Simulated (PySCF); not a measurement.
A species of formula C3H10O2Si has this rotational fingerprint, computed with PBE0/def2-SVPD in PySCF (dipole) on a GFN2-xTB geometry, gas phase:

```
Rotational constants : A = 6044, B = 1356, C = 1192 MHz
Dipole components    : |μa| = 0.16 D, |μb| = 1.30 D, |μc| = 0.25 D
Inertial defect      : -32.15 u·Å²
κ                    : -0.93
```

**Question.** Which candidate fits, each taken in the one conformer that was computed?
A. `[CH3:1][CH2:2][O:3][Si@@H:4]([CH3:5])[OH:6]` with C1–C2–O3–Si4 -176°, C2–O3–Si4–C5 59°, O3–Si4–O6–H 26°
B. `[CH3:1][CH2:2][CH2:3][SiH:4]([OH:5])[OH:6]` with C1–C2–C3–Si4 180°, C2–C3–Si4–O5 57°, C3–Si4–O5–H 151°, C3–Si4–O6–H 56°

**Answer.** B. It is CCC[SiH](O)O, a near-prolate asymmetric top, point group C1. The candidates at the same level (rigid rotor, commonest isotopes):

```json
{"SMILES": "CCO[Si@@H](C)O", "A (MHz)": "5086", "B (MHz)": "1558", "C (MHz)": "1311", "μa (D)": "1.48", "μb (D)": "0.62", "μc (D)": "0.17", "Δ (u·Å²)": "-38.25", "point group": "C1", "rotor": "asymmetric top"}
{"SMILES": "CCC[SiH](O)O", "A (MHz)": "6044", "B (MHz)": "1356", "C (MHz)": "1192", "μa (D)": "0.16", "μb (D)": "1.30", "μc (D)": "0.25", "Δ (u·Å²)": "-32.15", "point group": "C1", "rotor": "near-prolate asymmetric top"}
```

`CCO[Si@@H](C)O` has A 16 % too low. No structure here is proved a minimum.

Run times: of two timed runs behind this (TDDFT PBE0/def2-SVPD; inputs of 16 atoms), the shorter took 38 s of wall time and the longer 76 s, on one thread of Arm Neoverse V1 (where recorded). Some hosts were shared with other jobs, which can slow a run.
